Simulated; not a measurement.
`N[CH2][InH2]` + `OC[CH2][SnH3]` → `OC[CH2][InH2]` + `N[CH2][SnH3]`  (redistribution)

Program: an electronic-structure code. Geometries: PBE0-D4/def2-TZVP. ΔE: electronic, gas phase. CCSD(T)/CBS is the MP2 limit (def2-TZVPP, def2-QZVPP) plus CCSD(T) − MP2 in def2-TZVPP, frozen cores. Elements past krypton have def2 core potentials. For In, Sn outer-core shells are correlated without core-valence functions, which leaves a few kJ/mol of doubt a bond. One conformer a species, not always the lowest. Close contacts that the SMILES don't draw, and that count in the energies: In···O 2.48 Å in `OC[CH2][InH2]`.

```csv
species,MP2/def2-TZVPP energy (Eh)
`N[CH2][InH2]`,-285.69789
`OC[CH2][SnH3]`,-369.56683
`OC[CH2][InH2]`,-344.79969
`N[CH2][SnH3]`,-310.47523
```

Work out ΔE.

ΔE = (-344.79969) + (-310.47523) − (-285.69789) − (-369.56683) = -0.01020 Eh = -6.4 kcal/mol. CCSD(T)/CBS gives -6.9 kcal/mol.

Largest T1 diagnostic among the species: 0.013.

In def2-TZVPP, CCSD(T) changes the Hartree–Fock value by −2.3 kcal/mol (the triples alone add −0.5 kcal/mol) and MP2 changes it by −2.5 kcal/mol.

Wall times of runs on species here: CCSD(T)/def2-TZVPP single point (4 runs), 9 s to 2.9 min each. They ran on 2 to 4 threads of AMD EPYC 7R13 or Arm Neoverse V2, plus one NVIDIA H100 GPU for one of the runs. Shared hosts and GPUs; development build.
